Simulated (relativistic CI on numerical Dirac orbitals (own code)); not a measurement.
## One change at a time: Lr⁷⁵⁺

Base calculation: Dirac-Coulomb-Breit CI, separate exchange-only KLI orbitals for each configuration, a model potential for QED, unscaled Slater integrals.

CI space (outside the closed core [Ne]): 3s2 3p6 3d10, 3s2 3p6 3d9 4s, 3s2 3p6 3d9 4p, 3s2 3p6 3d9 4d, 3s2 3p5 3d10 4s, 3s2 3p6 3d9 4f, 3s2 3p6 3d8 4s2, 3s2 3p5 3d10 4p, 3s2 3p6 3d8 4s 4p, 3s2 3p5 3d10 4d, 3s2 3p6 3d8 4s 4d, 3s2 3p6 3d9 5s, 3s2 3p6 3d8 4p2, 3s2 3p5 3d9 4s2, 3s2 3p5 3d10 4f, 3s 3p6 3d10 4s, 3s2 3p6 3d9 5p, 3s2 3p6 3d8 4p 4d, 3s2 3p6 3d9 5d, 3s2 3p5 3d9 4s 4p, 3s2 3p6 3d9 5f, 3s2 3p6 3d9 5g, 3s2 3p6 3d8 4d2, 3s 3p6 3d10 4p, 3s2 3p5 3d9 4s 4d, 3s2 3p5 3d9 4p2, 3s2 3p4 3d10 4s2, 3s2 3p6 3d9 6s, 3s 3p6 3d9 4s2, 3s2 3p5 3d10 5s, 3s 3p6 3d10 4d, 3s2 3p5 3d9 4p 4d, 3s2 3p6 3d9 6p, 3s2 3p6 3d9 6d, 3s2 3p4 3d10 4s 4p, 3s2 3p5 3d10 5p. Levels of other configurations are missing.

The lowest level and the first level of each name with at least 55 % of one term (blank where a level has no safe partner in the second run):

```
                Level  Base (eV)  Shift (eV)
    3s2 3p6 3d10 1S_0       0.00        0.00
  3s2 3p6 3d9 4s 3D_3    3410.49       -1.14
  3s2 3p6 3d9 4s 1D_2    3413.84       -1.10
  3s2 3p6 3d9 4s 3D_1    3732.35       -1.28
  3s2 3p6 3d9 4s 3D_2    3734.13       -1.37
 3s2 3p6 3d9 4p 3F°_2    3909.83       -1.46
 3s2 3p6 3d9 4p 3F°_4    4199.13       -1.38
 3s2 3p6 3d9 4p 1P°_1    4202.72       +1.01
 3s2 3p6 3d9 4p 3D°_3    4207.54       -1.56
3s2 3p5 3d10 4s 3P°_2    4342.07       -3.38
3s2 3p5 3d10 4s 1P°_1    4348.20       -3.42
 3s2 3p6 3d9 4p 3P°_0    4516.67       -1.25
  3s2 3p6 3d9 4d 1P_1    4559.40       -0.97
  3s2 3p6 3d9 4d 3G_5    4561.70       -1.55
  3s2 3p6 3d9 4d 3D_3    4568.65       -1.39
  3s2 3p6 3d9 4d 3F_4    4571.59       -1.61
  3s2 3p6 3d9 4d 3P_0    4613.06       +0.69
  3s2 3p6 3d9 4d 3G_3    4765.99       -1.68
  3s2 3p6 3d9 4d 3F_2    4776.06       -1.78
 3s2 3p6 3d9 4f 3P°_0    4801.48       -1.53
 3s2 3p6 3d9 4f 3P°_1    4807.70       -1.71
  3s2 3p6 3d9 4d 1S_0    4821.56       +6.48
```

At this charge energies of transitions that change n are usually good to better than 1 %, and those within a shell (Δn = 0) to a few per cent.

Q: One thing was changed in a second run, which moved the levels as shown. Which?
A. P86 correlation estimate
B. configuration mixing switched off
C. QED terms removed
D. Breit term removed

A: B. Configuration mixing switched off. Without mixing, levels that were pushed by configurations of the same parity and J return to their single-configuration places.

LS names give the leading component of a level, which can be under half, so a name can repeat, a term be missing and a line seem to break the LS rules.

Time and hardware: of two timed runs behind this, the shorter needed 4.4 s of wall time and the longer 6.9 s, on one thread (processor not recorded).
